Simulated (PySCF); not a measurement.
[Cu(C2H4)(OH)], neutral singlet in the gas phase. 

Z-matrix (Å, degrees):
```
Cu
O 1 1.7737
H 2 0.9749 1 111.66
C 1 2.0080 2 159.36 3 99.93
C 4 1.3956 1 69.67 2 169.42
H 4 1.0980 5 121.07 1 -98.76
H 5 1.0980 4 121.07 6 -0.01
H 5 1.0981 7 115.89 4 -164.03
H 4 1.0981 6 115.88 5 164.02
```
Charge 0, spin multiplicity 1.

All levels are single points at this geometry (TPSS-D3(BJ)/def2-SVP); Pople sets use spherical d functions. Orbital energies aren't observables, and empty levels follow the basis.

HF/3-21G in PySCF gives HOMO (eV) = -9.13.

Question: Estimate the HOMO (eV) from each of these levels: B3LYP-D3(BJ)/def2-TZVP in PySCF; TPSSh-D3(BJ)/def2-TZVP in PySCF; B3LYP/3-21G in PySCF; PBE/6-31G* (LANL2DZ on Cu) in PySCF; SVWN5/6-31G* (LANL2DZ on Cu) in PySCF.

Answer: 
```json
[
 {"level": "B3LYP-D3(BJ)/def2-TZVP in PySCF", "HOMO (eV)": "-6.59"},
 {"level": "TPSSh-D3(BJ)/def2-TZVP in PySCF", "HOMO (eV)": "-6.05"},
 {"level": "B3LYP/3-21G in PySCF", "HOMO (eV)": "-5.55"},
 {"level": "PBE/6-31G* (LANL2DZ on Cu) in PySCF", "HOMO (eV)": "-5.27"},
 {"level": "SVWN5/6-31G* (LANL2DZ on Cu) in PySCF", "HOMO (eV)": "-5.50"}
]
```
